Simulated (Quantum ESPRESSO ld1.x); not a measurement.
The numbers below are computed, except where a source is named.
Pr XXI, 39 electrons, occupied as [Kr] 4d3 (the NIST ground configuration). Level of theory: Dirac Kohn-Sham, relativistic LDA (MacDonald-Vosko exchange, VWN5 correlation), spin-unpolarised, spherical densities, point nucleus; open shells are shared between the two j in proportion to 2j + 1 (ld1.x of Quantum ESPRESSO 7.5).

Unscreened Slater integrals over Kohn-Sham orbitals (cm^-1). Large and small components are both included.

\begin{tabular}{lr}
integral & value \\ \hline
F0(4d5/2,4d5/2) & 313150 \\
F2(4d5/2,4d5/2) & 160690 \\
F4(4d5/2,4d5/2) & 109080 \\
F0(4d5/2,4d3/2) & 314660 \\
F2(4d5/2,4d3/2) & 161350 \\
G2(4d5/2,4d3/2) & 161020 \\
G4(4d5/2,4d3/2) & 109310 \\
F0(4d5/2,4p3/2) & 316740 \\
F2(4d5/2,4p3/2) & 163710 \\
G1(4d5/2,4p3/2) & 205730 \\
G3(4d5/2,4p3/2) & 130940 \\
F0(4d5/2,4p1/2) & 321940 \\
G3(4d5/2,4p1/2) & 132870 \\
F0(4d5/2,4s1/2) & 323550 \\
G2(4d5/2,4s1/2) & 162580 \\
F0(4d3/2,4d3/2) & 316190 \\
F2(4d3/2,4d3/2) & 162060 \\
F0(4d3/2,4p3/2) & 318280 \\
F2(4d3/2,4p3/2) & 164400 \\
G1(4d3/2,4p3/2) & 205870 \\
G3(4d3/2,4p3/2) & 131190 \\
F0(4d3/2,4p1/2) & 323600 \\
G1(4d3/2,4p1/2) & 211140 \\
F0(4d3/2,4s1/2) & 325220 \\
G2(4d3/2,4s1/2) & 163360 \\
F0(4p3/2,4p3/2) & 321050 \\
F2(4p3/2,4p3/2) & 168620 \\
F0(4p3/2,4p1/2) & 326410 \\
G2(4p3/2,4p1/2) & 170090 \\
F0(4p3/2,4s1/2) & 328060 \\
G1(4p3/2,4s1/2) & 222620 \\
F0(4p1/2,4p1/2) & 332190 \\
F0(4p1/2,4s1/2) & 333900 \\
G1(4p1/2,4s1/2) & 226770 \\
F0(4s1/2,4s1/2) & 335780 \\
\end{tabular}

Time and hardware: the calculation behind this took 1.3 s of wall time on one thread (processor not recorded).
